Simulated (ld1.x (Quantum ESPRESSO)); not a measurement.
## Building the PAW potential for Tl (Z = 81) (PBE, scalar-relativistic).

* Element: Tl
* Generator: ld1.x (Quantum ESPRESSO) 7.5
* Type: PAW
* Functional: PBE
* Relativity: scalar-relativistic
* Frozen core: [Xe]
* Valence charge: 27
* Reference configuration: 4f14 5d10 6s2 6p1
* Partial waves: 6s (bound): rcut 1.65, rcutus 2.00 bohr; 6s channel at 2.9 Ry: rcut 1.65, rcutus 2.00 bohr; 6p (bound): rcut 2.10, rcutus 2.35 bohr; 6p channel at 4.95 Ry: rcut 2.10, rcutus 2.35 bohr; 5d (bound): rcut 1.55, rcutus 2.05 bohr; 5d channel at 0.95 Ry: rcut 1.55, rcutus 2.05 bohr; 4f (bound): rcut 0.75, rcutus 0.90 bohr; 4f channel at -5.9 Ry: rcut 0.75, rcutus 0.90 bohr
* Local potential: all-electron potential smoothed inside 1.15 bohr (lloc = -1)
* Core correction: Bessel-smoothed model core inside 0.45 bohr
* Augmentation charge: BESSEL, radius 0.65 bohr

All-electron outer shells of the reference configuration (PBE, scalar-relativistic, ld1.x):

```
shell  level (eV)  outermost node (bohr)  outermost maximum (bohr)
   5s     -131.00                   0.46                      0.80
   4f     -114.03                      –                      0.36
   5p      -76.10                   0.50                      0.91
   5d      -15.49                   0.53                      1.11
   6s       -9.55                   1.04                      2.08
   6p       -2.37                   1.23                      2.91
```

Task: Does the generator finish with these settings?

Result: No. ld1.x (Quantum ESPRESSO) 7.5 stopped with "compute_chi: chi too large beyond r_c": the function χ = (ε − T − V_loc)φ does not vanish beyond the cutoff radius.

Time and hardware: the calculation behind this lasted 0.15 s of wall time on one thread (processor not recorded).
